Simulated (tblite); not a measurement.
H₃Si₂, charge +1, singlet, geometry from GFN2-xTB (a state made from the parent by changing its charge); tblite with GFN1-xTB with ALPB(water).

Input for tblite:
```
$ tblite run mol.xyz --method gfn1 --charge 1 --spin 0 --alpb water --json tblite.json --no-restart

# file mol.xyz
5

Si     1.36772088    -0.02471399    -0.02393030
Si    -1.05300966     0.01902733     0.01842396
H     -1.44822553     1.41063739    -0.23624940
H     -1.45380218    -0.43904159     1.35527507
H     -1.50392935    -0.89198248    -1.04193694
```

The log (banner, timings and long lists left out):

```
xTB calculator
 | screened Coulomb repulsion
 | Coulomb electrostatics
 |  * isotropic Klopman-Ohno-Mataga-Nishimoto electrostatics
 |  * onsite third-order electrostatics
 | DFT-D3(BJ) dispersion correction
 | Interactions (3)
 | [1] alpb/gbsa reaction field model
 | [2] cds contribution to solvation
 | [3] empirical free energy shift and standard state/solvent correction

halogen bonding energy    0.0000000000000E+00 Eh
repulsion energy          3.1055969645487E-02 Eh
dispersion energy        -1.3218372253012E-03 Eh
interaction energy       -5.3843579498361E-04 Eh
number of electrons       1.0000000000000E+01 e
integral cutoff           2.8146159136829E+01 bohr

------------------------------------------------------------
  cycle        total energy    energy error   density error
------------------------------------------------------------
      1     -4.736826965692  -4.7660227E+00   3.7140034E-01
      2     -4.794118354285  -5.7291389E-02   1.7122652E-01
      3     -4.797367450194  -3.2490959E-03   3.9912408E-02
      4     -4.797565344886  -1.9789469E-04   1.6311292E-02
      5     -4.797563100619   2.2442675E-06   6.5711392E-03
      6     -4.797607458601  -4.4357982E-05   2.8057538E-03
      7     -4.797632470239  -2.5011638E-05   2.7482568E-04
      8     -4.797632378933   9.1305782E-08   2.7237421E-04
      9     -4.797632557467  -1.7853357E-07   1.1006975E-05
------------------------------------------------------------

electronic energy        -4.8268282540917E+00 Eh
total energy             -4.7976325574665E+00 Eh

Post processing:
 | Mayer-Wiberg bond orders

[Info] JSON dump of results written to 'tblite.json'
```
